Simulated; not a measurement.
The numbers below are computed, except where a source is named.
Charge is removed step by step from the 5f down level of neutral nobelium, starting from [Rn] 5f(up 7, down 7) 7s2. Code: a radial shooting solver on a logarithmic mesh with Libxc functionals. Model: scalar-relativistic Kohn-Sham, BLYP, spin-polarised, spherical densities, finite nucleus; Fermi nuclear charge, rms radius 5.9 fm (estimated from 0.836 A^(1/3) + 0.57 fm).

| removed (e) | E - E(0) (eV) | eigenvalue (eV) | E minus straight line (eV) |
|---|---|---|---|
| 0 | 0.000 | -5.574 | 0.000 |
| 0.25 | 1.778 | -8.577 | -1.200 |
| 0.5 | 4.330 | -11.756 | -1.627 |
| 0.75 | 7.697 | -15.089 | -1.239 |
| 1 | 11.915 | -18.558 | 0.000 |

Removing the whole electron costs 11.915 eV by Delta-SCF, against 5.574 eV from minus the eigenvalue at the starting occupation. Slater's transition state (half an electron removed) gives 11.756 eV. Integrating minus the eigenvalue over the occupation (Janak's theorem) gives 11.859 eV. In this scalar-relativistic scheme the density is built from large components alone, so the theorem holds only approximately. The mean slope of the eigenvalue, de/dn, is 13.0 eV per electron.

Cost: 5 timed runs behind this took 0.45 to 0.5 s of wall time each (median 0.46 s), on one thread (processor not recorded).
